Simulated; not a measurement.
Values are calculated unless marked as measured or tabulated.
Problem. Fr1.5+, configuration [Hg] 6p5.5 (fractional occupations, a model configuration). Code: a radial shooting solver on a logarithmic mesh with Libxc functionals. Model: Dirac Kohn-Sham, PBE, spin-unpolarised, spherical densities, finite nucleus; open shells are shared between the two j in proportion to 2j + 1; Fermi nuclear charge, rms radius 5.6951 fm.

Spin-orbit splittings of the eigenvalues, e(l+1/2) - e(l-1/2), with zeta = 2 splitting/(2l+1) and mean radii in bohr:

shell  occ.  splitting (eV)  zeta (eV)  <r> j=l-1/2  <r> j=l+1/2
2p        6            2909       1939      0.05011      0.05967
3p        6           660.0      440.0       0.1506       0.1679
3d       10           137.6      55.02       0.1453       0.1505
4p        6           167.0      111.3       0.3495       0.3849
4d       10           31.07      12.43       0.3850       0.3960
4f       14           7.619      2.177       0.3944       0.4001
5p        6           35.76      23.84       0.7893       0.8717
5d       10               ?          ?        1.016        1.048
6p      5.5           4.827      3.218        2.012        2.268

Estimate the 5d splitting.

Solution. 4.971 eV (zeta = 1.988 eV).

Run time: the run behind this needed 0.19 s (wall time) on one thread (processor not recorded).
